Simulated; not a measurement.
Reactions of C3H5Br (`C/C=C/Br`).

Calculated with an electronic-structure code (gas phase, PBE0-D4/def2-TZVP geometries, no zero-point term in ΔE). CCSD(T)/CBS is the MP2 limit (def2-TZVPP, def2-QZVPP) plus CCSD(T) − MP2 in def2-TZVPP, frozen cores. This one scheme is used for every species, atoms too. Double bonds are as drawn, so ΔE can hold a change between cis and trans. Functionals use def2-TZVPP. No spin–orbit coupling; open shells (•) take unrestricted orbitals. Spin–orbit coupling would lower the free atoms: a little for C; clearly for Br. Bonds to Br are less sure, by a few kJ/mol each and by 10 to 20 or more in all where they break to atoms, as the def2 sets lack core-valence functions. Scalar relativity is left out up to krypton. Each species was taken in one conformer, which may not be the lowest.

```tsv
reaction	PBE-D4 (eV)	MP2/CBS(def2) (eV)	B2PLYP (eV)	CCSD(T)/CBS(def2) (eV)
`C/C=C/Br` → Br• + 3 C• + 5 H•	36.89	36.51	35.61	35.94
`C/C=C/Br` + `COC=O` → `C/C=C/C(=O)OC` + HBr	-0.53	-0.52	-0.53	-0.55
`C/C=C/Br` → `C=CBr` + `[CH2]` (triplet)	4.71	4.78	4.54	4.63
`C/C=C/Br` + HCl → `C/C=C/Cl` + HBr	0.03	0.08	0.05	0.06
```

Largest T1 diagnostic: 0.015, for `COC=O`.

Wall times of runs on species here: PBE0-D4/def2-TZVP vibrational analysis (7 runs), 1.5 s to 4.3 min each. They ran on 2 to 4 threads of various AMD EPYC, Arm Neoverse and Intel Xeon processors (where recorded), plus one NVIDIA H100 GPU for one of the runs. Some shared hosts and GPUs; development build.
